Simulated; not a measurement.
All-electron atom: Cm LXXIII in [Ar] 3d6 (the NIST ground configuration).

Method: scalar-relativistic Kohn-Sham, SCAN, spin-polarised, spherical densities, finite nucleus; open shells are filled with parallel spins first (spin-orbit coupling, left out, can overturn this in heavy ions); meta-GGA in the generalised Kohn-Sham scheme; Fermi nuclear charge, rms radius 5.8153 fm; computed with a radial shooting solver on a logarithmic mesh with Libxc functionals.

Energy parts (eV):
total: -697794.51
kinetic: 860450.84
electron-nucleus: -1633367.84
Hartree: 83363.23
exchange-correlation: -8240.74

Orbitals (lengths in bohr, moments of r in powers of bohr; r(max) is where P^2 peaks):
| orbital | occ. | eigenvalue (eV) | <r> | <r^2> | <r^4> | r(max) |
|---|---|---|---|---|---|---|
| 1s up | 1 | -134344.8 | 0.01280 | 0.0002316 | 1.557e-07 | 0.007508 |
| 1s down | 1 | -134343.8 | 0.01280 | 0.0002316 | 1.557e-07 | 0.007508 |
| 2s up | 1 | -29922.60 | 0.05348 | 0.003410 | 0.00002043 | 0.04508 |
| 2s down | 1 | -29894.43 | 0.05344 | 0.003405 | 0.00002037 | 0.04506 |
| 2p up | 3 | -25468.01 | 0.05037 | 0.003110 | 0.00001927 | 0.03898 |
| 2p down | 3 | -25442.42 | 0.05032 | 0.003104 | 0.00001920 | 0.03895 |
| 3s up | 1 | -11232.15 | 0.1340 | 0.02053 | 0.0006259 | 0.1256 |
| 3s down | 1 | -11191.09 | 0.1342 | 0.02060 | 0.0006302 | 0.1257 |
| 3p up | 3 | -9971.081 | 0.1373 | 0.02184 | 0.0007303 | 0.1284 |
| 3p down | 3 | -9931.660 | 0.1376 | 0.02193 | 0.0007361 | 0.1286 |
| 3d up | 5 | -9051.160 | 0.1238 | 0.01772 | 0.0005248 | 0.1041 |
| 3d down | 1 | -9002.510 | 0.1240 | 0.01780 | 0.0005307 | 0.1042 |

The highest occupied level is 3d down at -9002.5 eV. The electron density at the nucleus is 9.574e+06 e/bohr^3 (large components only).

The calculation behind this took 0.13 s on one thread (processor not recorded).
